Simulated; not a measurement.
The aim was a calculation of C₄H₉S, charge -1, singlet, geometry from GFN2-xTB (a state made from the parent by changing its charge) (a gas-phase anion, which may not be bound at this level) with B3LYP/STO-3G.

Input for the program:
Input:
```yaml
crystal:
  atoms:
    - {symbol: C, position_ang: [-0.71727495, 0.96441229, -1.13131301]}
    - {symbol: C, position_ang: [-0.06713479, -0.11179185, -0.25773908]}
    - {symbol: C, position_ang: [1.20314847, -0.62177287, -0.94354428]}
    - {symbol: C, position_ang: [-1.04572441, -1.27489468, -0.07448199]}
    - {symbol: S, position_ang: [0.35565733, 0.59223522, 1.36541405]}
    - {symbol: H, position_ang: [-0.98480026, 0.57127017, -2.11904442]}
    - {symbol: H, position_ang: [-1.61718073, 1.33939765, -0.64573504]}
    - {symbol: H, position_ang: [-0.03063061, 1.80016647, -1.25884701]}
    - {symbol: H, position_ang: [1.67713474, -1.38156184, -0.32363449]}
    - {symbol: H, position_ang: [0.98218088, -1.05336963, -1.92672352]}
    - {symbol: H, position_ang: [1.90885149, 0.19823967, -1.06921482]}
    - {symbol: H, position_ang: [-1.32121247, -1.72232538, -1.03659215]}
    - {symbol: H, position_ang: [-1.94888979, -0.92213268, 0.42158419]}
    - {symbol: H, position_ang: [-0.59405643, -2.04116537, 0.55405255]}
basis:
  gaussian:
    orbitals: STO-3G
hamiltonian:
  xc: b3lyp
total_charge: -1
```

It wrote (shortened):

```
Error: YAML parse error: error: line 2 column 3: crystal: missing field `lattice` (a structure is typed as `lattice` and `atoms`, a molecule's as `atoms` in Å alone, or read from a run's directory, `checkpoint`)
 --> <input>:2:3
  |
1 | crystal:
2 |   atoms:
  |   ^ crystal: missing field `lattice` (a structure is typed as `lattice` and `atoms`, a molecule's as `atoms` in Å alone, or read from a run's directory, `checkpoint`)
3 |     - {symbol: C, position_ang: [-0.71727495, 0.96441229, -1.131313…
4 |     - {symbol: C, position_ang: [-0.06713479, -0.11179185, -0.25773…
  |
```

**Question.** What went wrong, and how is it mended?

**Answer.** periodic was left out. The program stops before any SCF cycle: `Error: YAML parse error: error: line 2 column 3: crystal: missing field 'lattice' (a structure is typed as 'lattice' and 'atoms', a molecule's as 'atoms' in Å alone, or read from a run's directory, 'checkpoint')`. Mend: periodic: [false, false, false].
```diff
 crystal:
+  periodic: [false, false, false]
   atoms:
```
The mended run converges to -549.56447 Eh.
